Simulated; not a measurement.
Exchange energies: the exact (Fock) value of the Kohn-Sham orbitals and density-functional approximations, as 100 (|E| - |E exact|)/|E exact|, negative where the magnitude is too small. Species: Co4+ [Ar] 3d5; Sn2+ [Kr] 4d10 5s2. Method: non-relativistic Kohn-Sham, r2SCAN, spin-polarised, spherical densities, point nucleus; meta-GGA in the generalised Kohn-Sham scheme; computed with a radial shooting solver on a logarithmic mesh with Libxc functionals. Every spin shell is full or empty, so the densities are truly spherical. Functionals are evaluated on that one density, not self-consistently.

functional           Co4+      Sn2+
exact (hartree)  -56.6583  -158.303
LDA                 -6.52     -4.87
B88                 -0.01     +0.02
PBE                 -0.52     -0.43
PW91                -0.09     -0.01
PW86                +0.16     -0.19
OPTX                +0.53     +1.23
SOGGA               -2.98     -2.29
TPSS                +0.01     -0.29
TASK                -2.65     -2.24
MVS                 -0.06     +0.08

Of two timed runs behind this, the shorter took 0.12 s of wall time and the longer 0.18 s, on one thread (processor not recorded).
